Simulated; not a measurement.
Reactions of C2H7AlFN (`C[CH2][Al]([NH2])[F]`).

Program: an electronic-structure code. Geometries: PBE0-D4/def2-TZVP. ΔE: electronic, gas phase. CCSD(T)/CBS adds triple-zeta CCSD(T) − MP2 to the extrapolated MP2 energy (def2 sets, frozen cores). This one scheme is used for every species, atoms too. DFT in def2-TZVPP. Open shells (•) are unrestricted, without spin–orbit coupling. Spin–orbit coupling would lower the free atoms: a little for Al, C, F. Elements past krypton have def2 core potentials. Bonds to Br, In are less sure, by a few kJ/mol each and by 10 to 20 or more in all where they break to atoms, as the def2 sets lack core-valence functions. Scalar relativity is left out up to krypton. One conformer a species, not always the lowest.

```tsv
reaction	ωB97X-V (kcal/mol)	MP2/CBS(def2) (kcal/mol)	B2PLYP (kcal/mol)
`C[CH2][Al]([NH2])[F]` + `CCC` → `C[CH2][Al]([NH2])[CH](C)C` + H–F	52.8	51.7	55.0
`C[CH2][Al]([NH2])[F]` + H–F → `C[CH2][Al]([F])[F]` + NH₃	-22.8	-22.0	-23.5
`C[CH2][Al]([NH2])[F]` → Al• + 2 C• + F• + 7 H• + N•	1090.9	1108.3	1079.7
`C[CH2][Al]([NH2])[F]` + CH₃SH → `C[S][Al]([NH2])[F]` + `CC`	-26.6	-27.8	-27.0
`C[CH2][Al]([NH2])[F]` + `CSP` → `[NH2][Al]([F])[PH2]` + `CCSC`	-2.3	-2.1	-1.6
`C[CH2][Al]([NH2])[F]` + HBr → `C[CH2][Al]([F])[Br]` + NH₃	-17.3	-18.7	-16.9
`C[CH2][Al]([NH2])[F]` + `[OH][In]([Cl])[O][SiH3]` → `[NH2][Al]([F])[O][SiH3]` + `C[CH2][In]([OH])[Cl]`	-26.9	-29.4	-28.8
`C[CH2][Al]([NH2])[F]` + SiH₄ → `C[CH2][Al]([F])[SiH3]` + NH₃	21.5	23.9	23.3
`C[CH2][Al]([NH2])[F]` + NH₃ → `C[CH2][Al]([NH2])[NH2]` + H–F	26.1	24.8	26.8
`C[CH2][Al]([NH2])[F]` + H₂O → `[NH2][Al]([OH])[F]` + `CC`	-33.4	-33.7	-35.2
```

Task: Give the CCSD(T)/CBS values in the same order. (Best estimate.)

Result: The calculation gave: 51.7, -22.1, 1091.6, -27.0, -2.5, -17.8, -28.0, 21.8, 25.1, -33.1 kcal/mol.

Largest T1 diagnostic: 0.018, for Al•.

Wall-clock times of runs on species here (2 to 21 atoms): PBE0-D4/def2-TZVPP single point (22 runs), 0.15 to 31 s each on 2 to 4 threads, plus one NVIDIA H100 GPU for one of the runs; PBE0-D4/def2-TZVP vibrational analysis (19 runs), 0.8 s to 4.5 min each on 2 to 4 threads. They ran on various AMD EPYC, Arm Neoverse and Intel Xeon processors (where recorded). Some hosts and some GPUs were shared, so the times are rough. The program was a development build.
